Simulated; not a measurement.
Reaction (formal exchange of groups at the Si–Br bond): `Br[SiH]1N[SiH2]1` + `[ZnH2]` → `[ZnH][SiH]1N[SiH2]1` + HBr

Gas-phase electronic energies from the program, PBE0-D4/def2-TZVP geometries. CCSD(T)/CBS is the MP2 limit (def2-TZVPP, def2-QZVPP) plus CCSD(T) − MP2 in def2-TZVPP, frozen cores. Functionals use def2-TZVPP. For Br outer-core shells are correlated without core-valence functions, which leaves a few kJ/mol of doubt a bond. Scalar relativity is left out up to krypton.

CCSD(T)/CBS gives +77.2 kJ/mol.

**Question.** Another level gave +77.7 kJ/mol. Which?
A. LC-ωPBE/def2-TZVPP
B. PBE0-D4/def2-TZVPP
C. SCS-MP2/def2-TZVPP
D. PBE-D4/def2-TZVPP

**Answer.** A. LC-ωPBE 77.7, PBE-D4 68.2, SCS-MP2/def2-TZVPP 84.2, PBE0-D4 72.9 kJ/mol.

**Question.** What do rigid-rotor, harmonic-oscillator terms from PBE0-D4/def2-TZVP frequencies (298.15 K, 1 bar) make of the CCSD(T)/CBS value? (Estimate.)

**Answer.** The program gave: ΔZPE = -2.3 kJ/mol, ΔH = +77.1 kJ/mol, ΔS = 17 J/(mol·K), ΔG = +72.2 kJ/mol.

Largest T1 diagnostic among the species: 0.016.

Leaving LDA and LC-ωPBE aside and taking each functional with its dispersion term where it has one, the values, not all of them listed here, spread over 15.1 kJ/mol, from PBE-D4 to BHLYP-D4. In def2-TZVPP, CCSD(T) changes the Hartree–Fock value by −14.1 kJ/mol (the triples alone add −1.3 kJ/mol) and MP2 by −6.0 kJ/mol.

CCSD(T)/CBS has its own doubt, a few kJ/mol and more with outer-core shells, so smaller differences from it don't rank the levels.

Wall times of runs on species here (2 to 9 atoms): BHLYP-D4/def2-TZVPP single point (4 runs), 0.4 to 4.1 s each; PBE0-D4/def2-TZVPP single point (4 runs), 0.5 to 3.7 s each; PBE0-D4/def2-TZVP relaxation (4 runs), 2.5 to 48 s each; PBE0-D4/def2-TZVP vibrational analysis (4 runs), 3.5 s to 2.2 min each. They ran on 2 to 4 threads of various AMD EPYC, Arm Neoverse and Intel Xeon processors (where recorded). Some hosts were shared, so the times are rough. The program was a development build.
